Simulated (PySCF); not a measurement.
Species: C₆H₇NO₂.
Bonds: C1–O2, O2–C3, C3–C4 (aromatic), C4–C5 (aromatic), C5–O6, C5–C7 (aromatic), C7–C8 (aromatic), C8–N9 (aromatic), C3–N9 (aromatic). Hydrogens: H10, H11, H12 on C1; H13 on C4; H14 on O6; H15 on C7; H16 on C8.

Method used: TDDFT PBE0/def2-SVPD, vertical, gas phase, core orbitals frozen in the response (PySCF 2.14.0, density-fitted response routines). The structure is a single GFN2-xTB conformer in the gas phase; no vibrational or solvent corrections. Torsions of this conformer, `[CH3:1][O:2][c:3]1[cH:4][c:5]([OH:6])[cH:7][cH:8][n:9]1`: C1–O2–C3–C4 180°, H–O6–C5–C4 0°.

```tsv
state	E (eV)	ν̃ (cm⁻¹)	f	symmetry	main configurations (H = HOMO, L = LUMO)
S1	5.34	43070	0.031	A′	H→L (71%), H-1→L+1 (14%)
S2	5.55	44770	0.0015	–	H-2→L (99%)
S3	5.97	48140	0.031	A′	H-1→L (42%), H→L+1 (40%), H→L (16%)
S4	6.06	48900	0.0010	–	H-2→L+1 (98%)
S5	6.29	50710	0.0013	–	H→L+2 (96%)
S6	6.57	53020	0.0000	–	H-1→L+2 (96%)
S7	6.61	53290	0.390	A′	H→L+1 (46%), H-1→L (34%), H-1→L+1 (13%)
S8	6.82	54980	0.0003	–	H→L+3 (94%)
```

Triplets (Tamm–Dancoff): T1 4.11 eV, H→L (67%), H→L+1 (17%), H-1→L (9%); T2 4.62 eV, H-1→L (35%), H→L (28%), H→L+1 (26%); T3 4.80 eV, H→L+1 (52%), H-1→L (44%).

The lowest singlet lies at 5.34 eV (232 nm, ultraviolet) and is of moderate strength; its leading configuration is HOMO→LUMO (71%). The most intense listed level is S7 at 6.61 eV (188 nm, f = 0.390), 1.27 eV above S1. Löwdin shares by element: HOMO carbon 46% or more, oxygen 21% or more (atoms not listed hold the other 32%); LUMO carbon 57% or more, nitrogen 13% (atoms not listed hold the other 30%). Orbital energies (eV): HOMO-3 -9.34, HOMO-2 -7.71, HOMO-1 -7.47, HOMO -6.86, LUMO -0.46, LUMO+1 0.05, LUMO+2 0.39. The listed states span 1.48 eV, and the widest gap between neighbours is 0.42 eV (S2 to S3). The oscillator strengths of these states sum to 0.456; summed over the whole spectrum of an exact calculation they would give the number of electrons, 66 (Thomas–Reiche–Kuhn). Symmetry labels in Cs follow from the direction of the transition dipole and are given only for states with f of 0.002 or more. Singlets were solved by full linear response, triplets in the Tamm–Dancoff approximation.

Run time: the TDDFT PBE0/def2-SVPD run behind this (16 atoms in its input) took 53 s of wall time on one thread of Arm Neoverse V1, with a peak memory of 0.96 GiB. The host was shared with other jobs, which can slow a run.
